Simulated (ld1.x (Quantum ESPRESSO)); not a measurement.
## Building the ultrasoft potential for platinum (LDA (PZ), scalar-relativistic).

ld1.x (Quantum ESPRESSO) 7.5 was run on this input:

```
&input
   title='Pt', zed=78., rel=1, dft='PZ', iswitch=3,
   config='[Xe] 4f14 5d9 6s1 6p0',
   nld=3, rlderiv=2.95, eminld=-2.0, emaxld=5.0, deld=0.02
 /
 &inputp
   pseudotype=3, tm=.true., lloc=-1, rcloc=2.50,
   nlcc=.true., rcore=1.50,
   file_pseudopw='Pt.UPF', file_wfcaegen='ae.wfc', file_wfcncgen='nc.wfc', file_beta='beta', file_chi='chi', file_wfcusgen='us.wfc'
 /
6
6S  1  0   1.00   0.00  2.10  2.60  0.0
6S  1  0   0.00   1.35  2.10  2.60  0.0
6P  2  1   0.00   0.00  2.20  2.70  0.0
6P  2  1   0.00   0.40  2.20  2.70  0.0
5D  3  2   9.00   0.00  1.60  1.85  0.0
5D  3  2   0.00   0.80  1.60  1.85  0.0
 &test
   configts(1)='5d9 6s1 6p0'
 /
```

Command:

```bash
ld1.x < Pt.in > Pt.out
```

Output (shortened: banner, matrices, multipoles, cross overlaps and the repeated all-electron block are left out):

```
Program LD1 v.7.5
     --------------------------- All-electron run ----------------------------

     Pt
     scalar relativistic calculation

     atomic number is 78.00
     dft =PZ   lsd =0 sic =0 latt =0  beta=0.20 tr2=1.0E-14
     Exchange-correlation= PZ
                           (   1   1   0   0   0   0   0)
     mesh =1277 r(mesh) =  98.81913 a.u. xmin = -7.00 dx = 0.01250
     1 Ry =  13.60569312 eV, c = 137.03599908

     n l     nl                  e(Ry)          e(Ha)          e(eV)
     1 0     1S 1( 2.00)     -5760.5051     -2880.2525    -78375.6646
     2 0     2S 1( 2.00)     -1012.0616      -506.0308    -13769.7999
     2 1     2P 1( 6.00)      -877.3582      -438.6791    -11937.0658
     3 0     3S 1( 2.00)      -237.7007      -118.8504     -3234.0832
     3 1     3P 1( 6.00)      -198.4834       -99.2417     -2700.5041
     4 0     4S 1( 2.00)       -51.0307       -25.5154      -694.3087
     4 1     4P 1( 6.00)       -38.1667       -19.0834      -519.2850
     3 2     3D 1(10.00)      -155.9073       -77.9536     -2121.2264
     5 0     5S 1( 2.00)        -7.5119        -3.7559      -102.2043
     5 1     5P 1( 6.00)        -4.1370        -2.0685       -56.2869
     4 2     4D 1(10.00)       -22.5487       -11.2743      -306.7904
     4 3     4F 1(14.00)        -5.1827        -2.5913       -70.5139
     5 2     5D 1( 9.00)        -0.4687        -0.2344        -6.3772
     6 0     6S 1( 1.00)        -0.4387        -0.2194        -5.9695
     6 1     6P 1( 0.00)        -0.0707        -0.0353        -0.9616

     final scf error:  4.1E-15 reached in  42 iterations

     Etot =  -36806.486437 Ry,  -18403.243218 Ha, -500777.759396 eV

     Ekin =   41049.553257 Ry,   20524.776628 Ha,  558507.624445 eV
     Encl =  -91491.701235 Ry,  -45745.850617 Ha,-1244808.010304 eV
     Eh   =   14323.522911 Ry,    7161.761455 Ha,  194881.457167 eV
     Exc  =    -687.861369 Ry,    -343.930685 Ha,   -9358.830704 eV

     normalization and overlap integrals

     s(1S/1S) =  1.000000  <r> =   0.0172  <r2> =    0.0004  r(max) =   0.0106
     s(2S/2S) =  1.000000  <r> =   0.0724  <r2> =    0.0062  r(max) =   0.0612
     s(2P/2P) =  1.000000  <r> =   0.0652  <r2> =    0.0052  r(max) =   0.0507
     s(3S/3S) =  1.000000  <r> =   0.1872  <r2> =    0.0401  r(max) =   0.1726
     s(3P/3P) =  1.000000  <r> =   0.1883  <r2> =    0.0411  r(max) =   0.1726
     s(4S/4S) =  1.000000  <r> =   0.4153  <r2> =    0.1947  r(max) =   0.3890
     s(4P/4P) =  1.000000  <r> =   0.4422  <r2> =    0.2223  r(max) =   0.4089
     s(3D/3D) =  1.000000  <r> =   0.1705  <r2> =    0.0340  r(max) =   0.1396
     s(5S/5S) =  1.000000  <r> =   0.9512  <r2> =    1.0161  r(max) =   0.8657
     s(5P/5P) =  1.000000  <r> =   1.1036  <r2> =    1.3802  r(max) =   0.9810
     s(4D/4D) =  1.000000  <r> =   0.4685  <r2> =    0.2538  r(max) =   0.4193
     s(4F/4F) =  1.000000  <r> =   0.5162  <r2> =    0.3247  r(max) =   0.3842
     s(5D/5D) =  1.000000  <r> =   1.7009  <r2> =    3.5241  r(max) =   1.2596
     s(6S/6S) =  1.000000  <r> =   2.9039  <r2> =    9.7028  r(max) =   2.3828
     s(6P/6P) =  1.000000  <r> =   4.7711  <r2> =   27.4188  r(max) =   3.5548

     ------------------------ End of All-electron run ------------------------

     --------------------- Generating US pseudopotential ---------------------

      Generating local potential from pseudized AE potential:
      Matching radius rcloc =   2.5000

      Local pseudo, rcloc= 2.505 Estimated cut-off energy=     4.00 Ry

      Computing core charge for nlcc:

       r > 1.50 : true rho core
       r < 1.50 : rho core = a sin(br)/r    a=   5.53  b=   1.80

      Integrated core pseudo-charge :   5.92

      Wfc   6S  rcut= 2.103  Using Troullier-Martins method
      Wfc-us  6S rcutus= 2.568  Estimated cut-off energy=     6.92 Ry

      Wfc   6S  rcut= 2.103  Using Troullier-Martins method
      Wfc-us  6S rcutus= 2.568  Estimated cut-off energy=    10.91 Ry

      Wfc   6P  rcut= 2.211  Using Troullier-Martins method
      Wfc-us  6P rcutus= 2.700  Estimated cut-off energy=     9.79 Ry

      Wfc   6P  rcut= 2.211  Using Troullier-Martins method
      Wfc-us  6P rcutus= 2.700  Estimated cut-off energy=    10.37 Ry

      Wfc   5D  rcut= 1.597  Using Troullier-Martins method
      Wfc-us  5D rcutus= 1.856  Estimated cut-off energy=    33.54 Ry

      Wfc   5D  rcut= 1.597  Using Troullier-Martins method
      Wfc-us  5D rcutus= 1.856  Estimated cut-off energy=    41.18 Ry

     ------------------- End of pseudopotential generation -------------------

     Computing logarithmic derivative in   2.96554
     Computing logarithmic derivative in   2.96554
     Computing the partial wave expansion
     R is outside the sphere for l=    0 j= 0.00
     R is outside the sphere for l=    0 j= 0.00
     R is outside the sphere for l=    1 j= 0.00
     R is outside the sphere for l=    1 j= 0.00
     R is outside the sphere for l=    2 j= 0.00
     R is outside the sphere for l=    2 j= 0.00

     ---------------------- Testing the pseudopotential ----------------------

     Pt
     scalar relativistic calculation

     atomic number is 78.00   valence charge is 10.00
     dft =PZ   lsd =0 sic =0 latt =0  beta=0.20 tr2=1.0E-14
     mesh =1277 r(mesh) =  98.81913 xmin = -7.00 dx = 0.01250

     n l     nl             e AE (Ry)        e PS (Ry)    De AE-PS (Ry)
     3 2     5D   1( 9.00)       -0.46871       -0.46871        0.00000
     1 0     6S   1( 1.00)       -0.43875       -0.43875        0.00000
     2 1     6P   1( 0.00)       -0.07068       -0.07068       -0.00000

     eps = 3.2E-15  iter =  3

     Etot =  -36806.486437 Ry,  -18403.243218 Ha, -500777.759396 eV
     Etotps =   -60.021201 Ry,     -30.010600 Ha,    -816.630038 eV

     Ekin =      34.354699 Ry,      17.177349 Ha,     467.419486 eV
     Encl =    -114.638725 Ry,     -57.319362 Ha,   -1559.739311 eV
     Ehrt =      50.373212 Ry,      25.186606 Ha,     685.362469 eV
     Ecxc =     -18.114502 Ry,      -9.057251 Ha,    -246.460362 eV
     (Ecc =      -6.582061 Ry,      -3.291031 Ha,     -89.553507 eV)
     Epseu=     -11.995884 Ry,      -5.997942 Ha,    -163.212321 eV

     ---------------------- End of pseudopotential test ----------------------
```

Generation and configuration tests took about 2.2 s on one core of a shared server CPU.

Transferability test of the new file with ld1.x, input:

```
&input
   title='Pt', zed=78., rel=1, dft='PZ', iswitch=2,
   config='[Xe] 4f14 5d9 6s1 6p0'
 /
 &test
   file_pseudo='Pt.UPF', nconf=10,
   configts(1)='5d9 6s1 6p0',
   configts(2)='5d9 6s0 6p0',
   configts(3)='5d8 6s0 6p0',
   configts(4)='5d7 6s0 6p0',
   configts(5)='5d8 6s1 6p0',
   configts(6)='5d9 6s0 6p1',
   configts(7)='5d9 6s0.5 6p0',
   configts(8)='5d8 6s1 6p1',
   configts(9)='5d9 6s1 6p0', lsdts(9)=1,
   configts(10)='5d9 6s0 6p0', lsdts(10)=1
 /
```

```bash
ld1.x < Pt.test.in > Pt.test.out
```

Pseudopotential blocks of its output, shortened (energy terms left out):

```
     ---------------------- Testing the pseudopotential ----------------------

     n l     nl             e AE (Ry)        e PS (Ry)    De AE-PS (Ry)
     3 2     5D   1( 9.00)       -0.46871       -0.46871        0.00000
     1 0     6S   1( 1.00)       -0.43875       -0.43875        0.00000
     2 1     6P   1( 0.00)       -0.07068       -0.07068       -0.00000

     eps = 3.2E-15  iter =  3

     Etot =  -36806.486437 Ry,  -18403.243218 Ha, -500777.759391 eV
     Etotps =   -60.021201 Ry,     -30.010600 Ha,    -816.630038 eV

     ---------------------- End of pseudopotential test ----------------------

          ---------------------- Testing the pseudopotential ----------------------

     n l     nl             e AE (Ry)        e PS (Ry)    De AE-PS (Ry)
     3 2     5D   1( 9.00)       -1.07265       -1.07161       -0.00103
     1 0     6S   1( 0.00)       -0.97457       -0.97634        0.00177
     2 1     6P   1( 0.00)       -0.50257       -0.50369        0.00112

     eps = 2.3E-17  iter =  7

     Etot =  -36805.784909 Ry,  -18402.892454 Ha, -500768.214620 eV
     Etotps =   -59.318639 Ry,     -29.659319 Ha,    -807.071194 eV
     dEtot_ae =       0.701528 Ry
     dEtot_ps =       0.702562 Ry,   Delta E=      -0.001034 Ry

     ---------------------- End of pseudopotential test ----------------------

          ---------------------- Testing the pseudopotential ----------------------

     n l     nl             e AE (Ry)        e PS (Ry)    De AE-PS (Ry)
     3 2     5D   1( 8.00)       -1.92369       -1.92744        0.00375
     1 0     6S   1( 0.00)       -1.65652       -1.65757        0.00105
     2 1     6P   1( 0.00)       -1.06976       -1.06960       -0.00017

     eps = 8.7E-17  iter =  6

     Etot =  -36804.295898 Ry,  -18402.147949 Ha, -500747.955591 eV
     Etotps =   -57.828570 Ry,     -28.914285 Ha,    -786.797777 eV
     dEtot_ae =       2.190539 Ry
     dEtot_ps =       2.192631 Ry,   Delta E=      -0.002092 Ry

     ---------------------- End of pseudopotential test ----------------------

          ---------------------- Testing the pseudopotential ----------------------

     n l     nl             e AE (Ry)        e PS (Ry)    De AE-PS (Ry)
     3 2     5D   1( 7.00)       -2.87088       -2.88632        0.01545  !
     1 0     6S   1( 0.00)       -2.40866       -2.41036        0.00170
     2 1     6P   1( 0.00)       -1.71590       -1.71376       -0.00214

     eps = 3.1E-17  iter =  7

     Etot =  -36801.906334 Ry,  -18400.953167 Ha, -500715.443922 eV
     Etotps =   -55.429531 Ry,     -27.714766 Ha,    -754.157193 eV
     dEtot_ae =       4.580102 Ry
     dEtot_ps =       4.591669 Ry,   Delta E=      -0.011567 Ry

     ---------------------- End of pseudopotential test ----------------------

          ---------------------- Testing the pseudopotential ----------------------

     n l     nl             e AE (Ry)        e PS (Ry)    De AE-PS (Ry)
     3 2     5D   1( 8.00)       -1.23185       -1.23599        0.00414
     1 0     6S   1( 1.00)       -1.05342       -1.05254       -0.00089
     2 1     6P   1( 0.00)       -0.55295       -0.55188       -0.00108

     eps = 3.4E-15  iter = 12

     Etot =  -36805.647305 Ry,  -18402.823652 Ha, -500766.342423 eV
     Etotps =   -59.180404 Ry,     -29.590202 Ha,    -805.190416 eV
     dEtot_ae =       0.839132 Ry
     dEtot_ps =       0.840797 Ry,   Delta E=      -0.001665 Ry

     ---------------------- End of pseudopotential test ----------------------

          ---------------------- Testing the pseudopotential ----------------------

     n l     nl             e AE (Ry)        e PS (Ry)    De AE-PS (Ry)
     3 2     5D   1( 9.00)       -0.61030       -0.60980       -0.00050
     1 0     6S   1( 0.00)       -0.54601       -0.54669        0.00068
     2 1     6P   1( 1.00)       -0.14894       -0.14911        0.00017

     eps = 9.2E-17  iter = 10

     Etot =  -36806.105341 Ry,  -18403.052670 Ha, -500772.574317 eV
     Etotps =   -59.639736 Ry,     -29.819868 Ha,    -811.439953 eV
     dEtot_ae =       0.381096 Ry
     dEtot_ps =       0.381464 Ry,   Delta E=      -0.000368 Ry

     ---------------------- End of pseudopotential test ----------------------

          ---------------------- Testing the pseudopotential ----------------------

     n l     nl             e AE (Ry)        e PS (Ry)    De AE-PS (Ry)
     3 2     5D   1( 9.00)       -0.76077       -0.76025       -0.00052
     1 0     6S   1( 0.50)       -0.69934       -0.70008        0.00074
     2 1     6P   1( 0.00)       -0.27628       -0.27667        0.00039

     eps = 1.3E-15  iter =  7

     Etot =  -36806.202707 Ry,  -18403.101354 Ha, -500773.899056 eV
     Etotps =   -59.737202 Ry,     -29.868601 Ha,    -812.766034 eV
     dEtot_ae =       0.283729 Ry
     dEtot_ps =       0.283999 Ry,   Delta E=      -0.000270 Ry

     ---------------------- End of pseudopotential test ----------------------

          ---------------------- Testing the pseudopotential ----------------------

     n l     nl             e AE (Ry)        e PS (Ry)    De AE-PS (Ry)
     3 2     5D   1( 8.00)       -0.74462       -0.75007        0.00545  !
     1 0     6S   1( 1.00)       -0.60030       -0.59950       -0.00080
     2 1     6P   1( 1.00)       -0.16860       -0.16801       -0.00058

     eps = 1.8E-15  iter = 10

     Etot =  -36806.001663 Ry,  -18403.000832 Ha, -500771.163715 eV
     Etotps =   -59.534039 Ry,     -29.767020 Ha,    -810.001871 eV
     dEtot_ae =       0.484773 Ry
     dEtot_ps =       0.487161 Ry,   Delta E=      -0.002388 Ry

     ---------------------- End of pseudopotential test ----------------------

          ---------------------- Testing the pseudopotential ----------------------

     n l     nl             e AE (Ry)        e PS (Ry)    De AE-PS (Ry)
     3 2     5D   1( 5.00)       -0.49148       -0.49447        0.00299
     1 0     6S   1( 1.00)       -0.46294       -0.46324        0.00031
     2 1     6P   1( 0.00)       -0.08409       -0.08406       -0.00003
     3 2     5D   2( 4.00)       -0.43680       -0.43295       -0.00385
     1 0     6S   2( 0.00)       -0.40531       -0.40475       -0.00057
     2 1     6P   2( 0.00)       -0.05135       -0.05132       -0.00003

     eps = 2.0E-17  iter =  9

     Etot =  -36806.514310 Ry,  -18403.257155 Ha, -500778.138627 eV
     Etotps =   -60.051031 Ry,     -30.025515 Ha,    -817.035898 eV
     dEtot_ae =      -0.027873 Ry
     dEtot_ps =      -0.029830 Ry,   Delta E=       0.001957 Ry

     ---------------------- End of pseudopotential test ----------------------

          ---------------------- Testing the pseudopotential ----------------------

     n l     nl             e AE (Ry)        e PS (Ry)    De AE-PS (Ry)
     3 2     5D   1( 5.00)       -1.09071       -1.09244        0.00173
     1 0     6S   1( 0.00)       -0.98513       -0.98746        0.00234
     2 1     6P   1( 0.00)       -0.50811       -0.50941        0.00130
     3 2     5D   2( 4.00)       -1.05283       -1.04854       -0.00429
     1 0     6S   2( 0.00)       -0.96301       -0.96414        0.00113
     2 1     6P   2( 0.00)       -0.49648       -0.49741        0.00093

     eps = 4.7E-15  iter = 10

     Etot =  -36805.794377 Ry,  -18402.897189 Ha, -500768.343446 eV
     Etotps =   -59.329611 Ry,     -29.664806 Ha,    -807.220481 eV
     dEtot_ae =       0.692059 Ry
     dEtot_ps =       0.691590 Ry,   Delta E=       0.000470 Ry

     ---------------------- End of pseudopotential test ----------------------
```
